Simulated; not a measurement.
All-electron atom: neutral carbon in [He] 2s2 2p1.75 3p0.25 (fractional occupations, a model configuration). Method: scalar-relativistic Kohn-Sham, exchange-only PBE, spin-polarised, spherical densities, finite nucleus; open shells are filled with parallel spins first; Fermi nuclear charge, rms radius 2.4702 fm; computed with a radial shooting solver on a logarithmic mesh with Libxc functionals.

Unscreened Slater integrals over Kohn-Sham orbitals (eV). They are taken over the spin-up orbitals.

integral,value
"F0(3p,3p)",2.1325
"F2(3p,3p)",1.0541
"F0(3p,2p)",2.9461
"F2(3p,2p)",0.26599
"G0(3p,2p)",0.10566
"G2(3p,2p)",0.093781
"F0(3p,2s)",2.9541
"G1(3p,2s)",0.10082
"F0(3p,1s)",3.0740
"G1(3p,1s)",0.043228
"F0(2p,2p)",14.979
"F2(2p,2p)",6.7051
"F0(2p,2s)",15.508
"G1(2p,2s)",9.4887
"F0(2p,1s)",21.721
"G1(2p,1s)",2.0424
"F0(2s,2s)",16.152
"F0(2s,1s)",22.937
"G0(2s,1s)",1.6446
"F0(1s,1s)",94.751

Derived for the open shells (J is the average intra-shell exchange parameter used in DFT+U). 2p: J = F2/5 = 1.341 eV. 3p: J = F2/5 = 0.2108 eV.

The calculation behind this needed 0.18 s on one thread (processor not recorded).
